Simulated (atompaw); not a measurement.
## Gd: PAW (atompaw) pseudisation with LDA (PW92), scalar-relativistic reference atom.

Gd (Z = 64), PAW, made with atompaw 4.2.0.5 (LDA (PW92), scalar-relativistic). Core [Kr] 4d10 5s2, reference 4f7 5p6 5d1 6s2 6p0. Waves: 6s (bound): rc 2.90 bohr; 6s channel at 0.8 Ry: rc 3.00 bohr; 5p (bound): rc 2.65 bohr; 6p (bound, empty): rc 3.00 bohr; 5d (bound): rc 3.00 bohr; 5d channel at 1 Ry: rc 3.00 bohr; 4f (bound): rc 1.05 bohr; 4f channel at 2.45 Ry: rc 1.05 bohr. Local part: troulliermartins scheme with l = 4 at 0 Ry, radius 2.35 bohr. Core correction: smooth core density matched at 2.95 bohr. Augmentation charge: sinc compensation charge, radius 2.40 bohr; PAW radius 3.00 bohr; waves and projectors: custom rrkj gramschmidtortho.

(1) Does this generation succeed?

## Answers

(1) No. atompaw 4.2.0.5 stopped with "atompaw: The overlap operator has at least one negative eigenvalue!": the overlap operator built from these waves and projectors is not positive definite.

The atompaw run behind this lasted 13 s of wall time on one thread (processor not recorded).
